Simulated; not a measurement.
Values are calculated unless marked as measured or tabulated.
The mean radii <r> (bohr) of the occupied orbitals of an atom or ion are listed with their occupations. Level of theory: scalar-relativistic Kohn-Sham, LDA (Slater exchange, Perdew-Wang correlation), spin-polarised, spherical densities, point nucleus (a radial shooting solver on a logarithmic mesh with Libxc functionals).

orbital  occ.      <r>
1s up       1  0.01026
1s down     1  0.01026
2s up       1  0.04314
2s down     1  0.04314
2p up       3  0.04308
2p down     3  0.04308
3s up       1   0.1125
3s down     1   0.1125
3p up       3   0.1217
3p down     3   0.1217
3d up       5   0.1120
3d down     5   0.1120
4s up       1   0.2402
4s down     1   0.2402
4p up       3   0.2685
4p down     3   0.2685
4d up       5   0.2772
4d down     5   0.2772
4f up       7   0.2640
4f down     7   0.2640
5s up       1   0.4767
5s down     1   0.4767
5p up       3   0.5508
5p down     3   0.5508
5d up       5   0.6253
5d down     5   0.6251
6s up       1   0.9959
6s down     1   0.9933
6p up       3    1.261
6p down     3    1.256
5f up       7   0.7771
5f down     7   0.7746
7s up       1    2.642
7s down     1    2.717
6d up       5    1.969
6d down     2    2.016

Name the element and its charge. Open shells, if any, are filled with parallel spins first.

Answer. Z = 109, meitnerium, charge 0: Mt in [Rn] 5f14 6d7 7s2. The 1s radius gives Z: for a bare nucleus <r> = (2 gamma + 1)/(2Z) with gamma = sqrt(1 - (Z/c)^2), 0.01015 bohr for Z = 109, and screening makes it slightly larger (0.01026 here). The occupations add up to 109, and the charge is Z minus that.

Time and hardware: the run behind this took 0.44 s of wall time on one thread (processor not recorded).
